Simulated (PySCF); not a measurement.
Telling isomers of C5H3FN2O apart by NMR

Relativity neglected, averaged over atoms made equivalent by symmetry, fast rotation or ring inversion, no solvent, one conformer. B3LYP/pcJ-1 coupling constants (spin–dipole term left out of most H,H and C,H couplings); GFN2-xTB geometry; shieldings: GIAO PBE0/pcSseg-1; PySCF.

Chemical shifts δ = σref − σ; TMS for 1H (σ = 31.72 ppm), 13C (σ = 186.93 ppm), all at this level. Multiplet labels drop J under 1 Hz and among equivalent protons, and merge close values. Unscaled 3J(H,H) run several per cent high. Splittings of carbon signals by F and P are missing where no couplings were computed. Where no couplings were computed, multiplicities follow the n + 1 count of equivalent neighbours, and m marks all less simple cases (inequivalent or close neighbours, rings, F or P nearby). One-bond C–F couplings are unscaled and too large by tens of Hz. Shifts are as computed. Against solution values, carbons near 30 ppm lie about +3 ppm off and those near 130 ppm about +5 ppm (rms about the fit 2.1 ppm; single classes can miss by 10 ppm). Of 1328 compounds with measured shifts, 309 miss one by over three times the rms of a fit or turn the order of signals round; such compounds aren't used in these exercises. Signals without a measured value on file couldn't be tested in this way; 1H shifts scatter by 0.2 ppm about their fit, and single ones miss by 0.5 ppm.

(1) Tabulate the signals of `O=Cc1cc(F)cnn1`, `O=Cc1ccnnc1F` and their relative energies.

(2) What is the quickest way to tell O=Cc1cc(F)cnn1 from O=Cc1ccnnc1F?

Answers

(1) 
| SMILES | carbon types | δC | δH | E rel. (kcal/mol) |
| --- | --- | --- | --- | --- |
| O=Cc1cc(F)cnn1 | 2×C 3×CH | 199.7, 172.8, 160.5, 147.7, 117.2 | 10.71 (d, 1H), 9.68 (dd, 1H), 8.00 (dd, 1H) | 1.4 |
| O=Cc1ccnnc1F | 2×C 3×CH | 193.5, 172.8, 157.0, 128.1, 120.7 | 10.72 (m, 1H), 9.97 (d, 1H), 7.95 (m, 1H) | 0.0 |

Energies are electronic energies at PBE0/pcSseg-1 on these geometries, without zero-point or thermal terms, each for the one conformer computed, which needn't be the lowest.

(2) Both give the same number of carbon signals, with the same numbers of each carbon type, so the positions decide. The first has a substituted aromatic carbon next to a ring nitrogen (C) at 160.5 ppm, the second a substituted aromatic carbon (C) at 120.7 ppm. Their most deshielded carbons lie at 199.7 and 193.5 ppm.

Wall time of the runs with 12 atoms in the input: PBE0/pcSseg-1 NMR shielding (2 runs), 26 to 51 s each; B3LYP/pcJ-1 indirect spin-spin coupling, 1.8 min. They ran on one thread of Arm Neoverse V1 or Intel Xeon at 2.7 GHz (where recorded). This isn't a like-for-like benchmark. Some hosts were shared, so the times are rough.
